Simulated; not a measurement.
A nudged elastic band was laid between two geometries of AsH3 + C2H7Al (14 atoms, charge 0, multiplicity 1).

Level of theory: RKS PBE0-D4/def2-SVP.

```
movable images  : 5
climbing image  : yes
spring          : 5.0 eV/Å²
optimiser       : quadratic models (default)
start path      : through a guess of the saddle point
force threshold : 0.03 eV/Å
iteration limit : 60
end points      : relaxed
```

Image 0:

```xyz
14
Properties=species:S:1:pos:R:3
Al -0.640 0.650 0.121
H -1.772 1.277 -0.825
C 1.019 1.667 0.395
C -1.088 -0.903 1.234
H -0.243 -0.157 -1.985
As 0.731 -1.314 -2.265
H 1.370 2.165 -0.524
H 1.844 1.050 0.788
H 0.842 2.468 1.135
H -1.569 -0.560 2.169
H -0.202 -1.487 1.532
H -1.803 -1.586 0.747
H -0.101 -2.297 -1.451
H 1.613 -0.973 -1.071
```

Image 6:

```xyz
14
Properties=species:S:1:pos:R:3
Al 0.096 -0.089 -0.035
H -1.685 1.213 -0.807
C 1.089 1.553 0.374
C -1.178 -0.884 1.226
H -1.448 0.894 -1.463
As 0.692 -1.318 -2.075
H 1.393 2.102 -0.534
H 2.020 1.300 0.913
H 0.524 2.245 1.020
H -1.691 -0.132 1.849
H -0.638 -1.555 1.917
H -1.945 -1.499 0.728
H 0.592 -2.659 -1.355
H 2.178 -1.172 -1.759
```

(1) What changes between the two ends?

(2) Give the energies along the band, and the barrier.

(3) What is the geometry of the highest image?

(4) What are the harmonic wavenumbers there?

Results:

(1) Bonds broken: Al1–H2, H5–As6. Bonds formed: Al1–As6, H2–H5. AsH3 + C2H7Al becomes C2H8AlAs + H2.

(2) The run converged. The highest image is number 2 of 0 to 6, 57.9 kJ/mol above the first end and 91.5 kJ/mol above the last; the last end lies 33.7 kJ/mol below the first. A vibrational analysis at the climbing image gives one clearly imaginary mode, 937i cm⁻¹: a first-order saddle point. The orbitals stay closed-shell, which can raise the energy where a bond breaks towards radicals; this wasn't checked here.

```
image  path coordinate (Å)  energy (kJ/mol)  Al1–H2 (Å)  H5–As6 (Å)  Al1–As6 (Å)
    0                 0.00              0.0        1.60        1.54         3.38
    1                 0.64             10.2        1.61        1.57         3.09
    2                 1.27             57.9        1.72        1.88         2.75
    3                 1.91              1.4        2.01        2.38         2.50
    4                 2.55            -27.4        2.23        2.84         2.46
    5                 3.19            -32.7        2.32        3.08         2.46
    6                 3.83            -33.7        2.34        3.14         2.46
```

(3) 
```xyz
14
Properties=species:S:1:pos:R:3
Al -0.275 0.324 0.054
H -1.388 0.882 -1.127
C 1.076 1.702 0.358
C -1.103 -0.964 1.265
H -0.687 0.188 -1.641
As 0.636 -1.053 -2.146
H 1.344 2.222 -0.576
H 2.001 1.268 0.773
H 0.724 2.464 1.071
H -1.583 -0.465 2.122
H -0.348 -1.659 1.670
H -1.871 -1.567 0.755
H -0.146 -2.245 -1.604
H 1.620 -1.097 -0.974
```

(4) 937i, 86, 110, 117, 122, 136, 176, 272, 398, 486, 546, 566, 624, 680, 724, 731, 738, 983, 995, 1154, 1212, 1215, 1418, 1423, 1426, 1427, 1549, 1724, 2191, 2225, 3045, 3046, 3144, 3144, 3152, 3156 cm⁻¹.

Time of the run: 3.5 min on 4 threads of Arm Neoverse N1 (shared host), peak memory 0.34 GiB.
